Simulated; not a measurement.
Program: an electronic-structure code. Geometries: PBE0-D4/def2-TZVP. ΔE: electronic, gas phase. CCSD(T)/CBS adds triple-zeta CCSD(T) − MP2 to the extrapolated MP2 energy (def2 sets, frozen cores). This one scheme is used for every species. DFT in def2-TZVPP. One conformer a species, not always the lowest.

`C=C[Si@@H](O)O[Si@@H](C)O` + CH₃OH → `CO[SiH](C)O` + `C=C[SiH](O)O`  (ligand exchange at the Si–O bond)

Task: Is it downhill or uphill in electronic energy at CCSD(T)/CBS, and by how much? (An estimate is asked.)

Result: Computed: Uphill: ΔE = +0.21 eV.

Task: What do these levels give: r2SCAN-D4, PBE0-D4, ωB97X-V, ωB97M-V, PBE, PBE0, HF/def2-TZVPP, SCS-MP2/def2-TZVPP, CCSD(T)/def2-TZVPP, SCS-MP2/def2-QZVPP, MP2/CBS(def2), CCSD/CBS(def2)? (Best estimate.)

Result: the program gave: r2SCAN-D4 0.20, PBE0-D4 0.21, ωB97X-V 0.20, ωB97M-V 0.20, PBE 0.14, PBE0 0.17, HF/def2-TZVPP 0.21, SCS-MP2/def2-TZVPP 0.20, CCSD(T)/def2-TZVPP 0.21, SCS-MP2/def2-QZVPP 0.20, MP2/CBS(def2) 0.20, CCSD/CBS(def2) 0.21 eV.

Largest T1 diagnostic among the species: 0.012.

The D4 term adds +0.07 eV with B3LYP and +0.04 eV with PBE0; it sums over pairs of atoms, weighted by their polarisabilities, and B3LYP, whose exchange is more repulsive, gets the larger term.

B3LYP here is the variant with VWN-RPA as its local correlation; programs differ in this.

Wall-clock times of runs on species here (6 to 18 atoms): PBE0-D4/def2-TZVPP single point (4 runs), 1.2 to 13 s each on 2 to 4 threads, plus one NVIDIA H100 GPU for 2 of the runs; CCSD(T)/def2-QZVPP single point, 87 s on 2 threads. They ran on AMD EPYC 7R13 or Arm Neoverse V2 (where recorded). Some hosts and some GPUs were shared with other jobs. The program was a development build.
